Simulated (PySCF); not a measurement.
Electric field gradients of `C[CH2][Bi]([CH3])[CH3]`, C$_{4}$H$_{11}$Bi

Cartesian coordinates in Å; atom numbers follow the order of the lines, from 1:
```xyz
16

Bi   -0.004    0.825    1.123
C     1.977    0.419    0.081
H     2.654    1.273    0.226
H     1.793    0.273   -0.993
H     2.440   -0.484    0.502
C    -0.627    2.360   -0.434
H    -1.676    2.646   -0.273
H    -0.511    1.926   -1.437
H     0.010    3.251   -0.341
C    -1.037   -0.891    0.019
C    -0.620   -2.259    0.527
H    -0.788   -0.756   -1.046
H    -2.120   -0.729    0.129
H    -1.152   -3.069   -0.001
H     0.458   -2.437    0.384
H    -0.832   -2.383    1.602
```

Method: field gradients with picture change at PBE0/pcSseg-1 (x2c-TZVPall-2c with s functions decontracted on Bi), spin–orbit X2C-1e with SNSO screening, gas phase, Gaussian nuclear model, structure from PBE0-D3(BJ)/def2-SVP; PySCF 2.14 with density-fitted X2C routines.

Quadrupole moments (barn): 209Bi -0.516.

**Question.** Give Vzz, the asymmetry η and eQq/h.

**Answer.** 
| nucleus | atoms | Vzz (au) | η | eQq/h (MHz) |
| --- | --- | --- | --- | --- |
| 209Bi | Bi1 | -7.131 | 0.10 | 864.6 |

**Question.** What do the heavy atoms' gradients become without picture change?

**Answer.** 
| atoms | with picture change | without |
| --- | --- | --- |
| Bi1 | -7.131 | -8.169 |

Vzz in au. Without picture change the untransformed operator acts on decoupled orbitals, whose amplitude near the nucleus is too large.

Run time: the PySCF run behind this (16 atoms in its input) took 7.2 min of wall time on one thread of Arm Neoverse V1, with a peak memory of 1.9 GiB. The host was shared, so the time is rough.
